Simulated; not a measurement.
Reactions of CH₈AlNOSi (`[OH][AlH][CH2]N[SiH3]`).

Isolated molecules relaxed with PBE0-D4/def2-TZVP; ΔE leaves out vibrations. CBS: MP2 limit from def2 TZ/QZ plus the TZ coupled-cluster correction, frozen cores. This one scheme is used for every species. DFT in def2-TZVPP. Triplets are unrestricted, without spin–orbit coupling. Each species was taken in one conformer, which may not be the lowest. Close contacts that the SMILES don't draw, and that count in the energies: F···Al 2.04 Å in `[OH][AlH][S]BF`.

| reaction | B2PLYP (kJ/mol) | MP2/CBS(def2) (kJ/mol) | HF/CBS(def2) (kJ/mol) | r2SCAN-D4 (kJ/mol) | CCSD(T)/CBS(def2) (kJ/mol) |
| --- | --- | --- | --- | --- | --- |
| `[OH][AlH][CH2]N[SiH3]` + H₂S → `[SiH3]NCS` + `[OH][AlH2]` | 29 | 34 | 17 | 37 | 35 |
| `[OH][AlH][CH2]N[SiH3]` + H₂S → `[OH][AlH][CH2]S` + `N[SiH3]` | -43 | -44 | -50 | -38 | -39 |
| `[OH][AlH][CH2]N[SiH3]` → `[NH2][Al]([OH])[CH2][SiH3]` | -159 | -164 | -157 | -159 | -159 |
| `[OH][AlH][CH2]N[SiH3]` + HCl → `[OH][AlH][Cl]` + `CN[SiH3]` | -190 | -186 | -215 | -182 | -181 |
| `[OH][AlH][CH2]N[SiH3]` + `FBS` → `[OH][AlH][S]BF` + `CN[SiH3]` | -138 | -147 | -144 | -138 | -141 |
| `[OH][AlH][CH2]N[SiH3]` + H₂ → `[OH][AlH2]` + `CN[SiH3]` | -39 | -23 | -71 | -23 | -28 |
| `[OH][AlH][CH2]N[SiH3]` + `FC#CS` → `[OH][AlH][C]#CS` + `FCN[SiH3]` | -196 | -194 | -215 | -187 | -190 |
| `[OH][AlH][CH2]N[SiH3]` → `[CH2]` (triplet) + `[OH][AlH][NH][SiH3]` | 265 | 287 | 114 | 259 | 279 |
| `[OH][AlH][CH2]N[SiH3]` + H₂S → `[OH][AlH][SH]` + `CN[SiH3]` | -133 | -131 | -150 | -127 | -127 |
| `[OH][AlH][CH2]N[SiH3]` + `OCF` → `[OH][AlH][O]CF` + `CN[SiH3]` | -165 | -158 | -185 | -155 | -155 |

Largest T1 diagnostic: 0.014, for `[OH][AlH][C]#CS`.

Wall times of runs on species here (2 to 13 atoms): PBE0-D4/def2-TZVPP single point (21 runs), 0.05 to 5.5 s each; r2SCAN-D4/def2-TZVPP single point (21 runs), 0.2 to 8 s each; CCSD(T)/def2-TZVPP single point (21 runs), 0.1 s to 4.9 min each; PBE0-D4/def2-TZVP relaxation (21 runs), 0.15 s to 1.7 min each; PBE0-D4/def2-TZVP vibrational analysis (19 runs), 0.15 s to 3.4 min each. They ran on 2 to 4 threads of various AMD EPYC, Arm Neoverse and Intel Xeon processors (where recorded). Some hosts were shared, so the times are rough. The program was a development build.
